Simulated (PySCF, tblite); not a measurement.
Isomers of C4H13FN2Si2, one GFN2-xTB conformer each. Single-point energies are computed at PBE0/pcSseg-1 (PySCF, gas phase, no added dispersion term), electronic only.

Question: Rank them by PBE0/pcSseg-1 energy, lowest first (kJ/mol).
A. `[NH2:1][SiH2:2][SiH2:3][N:4]1[CH2:5][CH2:6][C@@H:7]([F:8])[CH2:9]1` with H–N1–Si2–Si3 -174° and 46°, N1–Si2–Si3–N4 -70°, Si2–Si3–N4–C5 -49°, Si3–N4–C5–C6 -98°, N4–C5–C6–C7 -33°, C5–C6–C7–F8 -108°, C6–C7–C9–N4 15°
B. `[NH2:1][Si@@H:2]([SiH3:3])[N:4]1[CH2:5][CH2:6][C@@H:7]([F:8])[CH2:9]1` with H–N1–Si2–Si3 51° and -172°, N1–Si2–N4–C5 162°, Si2–N4–C5–C6 -166°, N4–C5–C6–C7 -35°, C5–C6–C7–F8 -104°, C6–C7–C9–N4 10°
C. `[NH2:1][Si@@H:2]([SiH3:3])[N:4]1[CH2:5][CH2:6][C@H:7]([F:8])[CH2:9]1` with H–N1–Si2–Si3 54° and -171°, N1–Si2–N4–C5 -56°, Si2–N4–C5–C6 -97°, N4–C5–C6–C7 -24°, C5–C6–C7–F8 118°, C6–C7–C9–N4 24°
D. `[F:1][C@@H:2]1[CH2:3][N:4]([SiH3:5])[CH2:6][C@@H:7]1[NH:8][SiH3:9]` with C6–C7–N8–Si9 161°, F1–C2–C3–N4 -92°, C2–C3–N4–Si5 99°, C3–N4–C6–C7 42°, N4–C6–C7–N8 98°

Answer: B (0.0), C (3.3), A (31.3), D (91.1).

As drawn, the lowest has an Si–Si bond, which the highest lacks. Neighbours about 10 kJ/mol apart or less (N[Si@@H]([SiH3])N1CC[C@@H](F)C1 and N[Si@@H]([SiH3])N1CC[C@H](F)C1) can change places with a better method, another conformer or zero-point energy. N[Si@@H]([SiH3])N1CC[C@@H](F)C1 and N[Si@@H]([SiH3])N1CC[C@H](F)C1 are stereoisomers, 3.3 kJ/mol apart in the conformers taken. GFN2-xTB itself gives, in the same order: 72.4, 64.2, 68.8, 0.0. GFN2-xTB puts F[C@@H]1CN([SiH3])C[C@@H]1N[SiH3] lowest instead; measured from each level's own lowest isomer, the values differ by up to 91.1 kJ/mol (F[C@@H]1CN([SiH3])C[C@@H]1N[SiH3]: 0.0 against 91.1).

Question: Which frontier levels, dipoles and rotational constants go with these structures?

Answer: 
```json
{"SMILES": "N[Si@@H]([SiH3])N1CC[C@@H](F)C1", "HOMO (eV, PBE0/pcSseg-1)": "-6.42", "LUMO (eV)": "0.03", "dipole (D)": "2.56", "A, B, C (MHz)": "1976, 603.8, 574.3"}
{"SMILES": "N[Si@@H]([SiH3])N1CC[C@H](F)C1", "HOMO (eV, PBE0/pcSseg-1)": "-6.45", "LUMO (eV)": "0.22", "dipole (D)": "2.33", "A, B, C (MHz)": "1519, 974.6, 743.4"}
{"SMILES": "N[SiH2][SiH2]N1CC[C@@H](F)C1", "HOMO (eV, PBE0/pcSseg-1)": "-6.61", "LUMO (eV)": "-0.07", "dipole (D)": "1.44", "A, B, C (MHz)": "2989, 510.3, 495.2"}
{"SMILES": "F[C@@H]1CN([SiH3])C[C@@H]1N[SiH3]", "HOMO (eV, PBE0/pcSseg-1)": "-6.49", "LUMO (eV)": "0.42", "dipole (D)": "1.38", "A, B, C (MHz)": "1944, 732.6, 686.6"}
```

Question: What happens when harmonic zero-point energies from GFN2-xTB frequencies are added?

Answer: 
```csv
SMILES,ZPE (kJ/mol),electronic (kJ/mol),with ZPE (kJ/mol)
N[Si@@H]([SiH3])N1CC[C@@H](F)C1,437.1,0.0,0.0
N[Si@@H]([SiH3])N1CC[C@H](F)C1,439.1,3.3,5.4
N[SiH2][SiH2]N1CC[C@@H](F)C1,439.0,31.3,33.2
F[C@@H]1CN([SiH3])C[C@@H]1N[SiH3],429.0,91.1,83.0
```

The zero-point energies span 10.1 kJ/mol. The order is unchanged.

Question: As an exercise, what shares would exp(−E/RT) give at 2000 K from these electronic energies alone (no entropy, no degeneracies)?

Answer: RT = 16.629 kJ/mol: N[Si@@H]([SiH3])N1CC[C@@H](F)C1 50.6 %, N[Si@@H]([SiH3])N1CC[C@H](F)C1 41.5 %, N[SiH2][SiH2]N1CC[C@@H](F)C1 7.7 %, F[C@@H]1CN([SiH3])C[C@@H]1N[SiH3] 0.2 %.

Wall times with 22 atoms in the input: PBE0/pcSseg-1 NMR shielding in PySCF (4 runs), 62 to 90 s each. They ran on one thread of Arm Neoverse N1 or Arm Neoverse V1. Each time covers all that its run computed. The hosts were shared with other jobs, which can slow a run.
